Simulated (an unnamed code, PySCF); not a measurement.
C₅H₆O, SMILES C=C[C@H]1C=CO1. Atoms are numbered in the order given.

```xyz
12

C      1.9758     0.2351     0.7724
C      1.3686    -0.0837    -0.3700
C     -0.0758     0.1769    -0.6600
C     -1.0533    -0.9892    -0.6021
C     -1.6223    -0.3408     0.4217
O     -0.7971     0.7624     0.4691
H      1.4233     0.7251     1.5789
H      3.0357     0.0153     0.9296
H      1.9223    -0.5698    -1.1830
H     -0.2010     0.8305    -1.5409
H     -1.1998    -1.9150    -1.1522
H     -2.4585    -0.4459     1.1178
```
Charge 0, spin multiplicity 1.

The structure is a stationary point at ωB97X-D3(BJ)/def2-SVP. The structure was generated by enumeration; whether it is a known compound was not checked. The values are those of a single conformer.

Two levels are set side by side: PBE-D3(BJ)/def2-SVP (unnamed code) and ωB97X-D3(BJ)/def2-SVP (PySCF). Each level has its own optimised geometry; the coordinates shown are those of the second. Frequencies come from the Hessian of PySCF at each geometry. Differences are taken from unrounded values.

```tsv
quantity	ωB97X-D3(BJ)	PBE-D3(BJ)	PBE-D3(BJ) minus ωB97X-D3(BJ)
mean bond length (Å)	1.258	1.266	0.008
bond C1–C2 (Å)	1.332	1.343	0.010
bond C2–C3 (Å)	1.496	1.493	-0.003
bond C3–C4 (Å)	1.523	1.526	0.003
bond C3–O6 (Å)	1.462	1.479	0.017
bond C4–C5 (Å)	1.339	1.352	0.013
bond C5–O6 (Å)	1.378	1.387	0.008
bond C1–H7 (Å)	1.093	1.101	0.007
bond C1–H8 (Å)	1.094	1.101	0.007
bond C2–H9 (Å)	1.097	1.105	0.008
bond C3–H10 (Å)	1.104	1.114	0.010
bond C4–H11 (Å)	1.087	1.093	0.006
bond C5–H12 (Å)	1.093	1.101	0.008
highest harmonic wavenumber (cm⁻¹)	3321	3228	-93
mean harmonic wavenumber (cm⁻¹)	1421	1359	-62
zero-point energy (kcal/mol)	60.94	58.27	-2.67
```

Exact exchange shortens and stiffens bonds; PBE has none. Differences between two approximate levels are no errors against the true value.
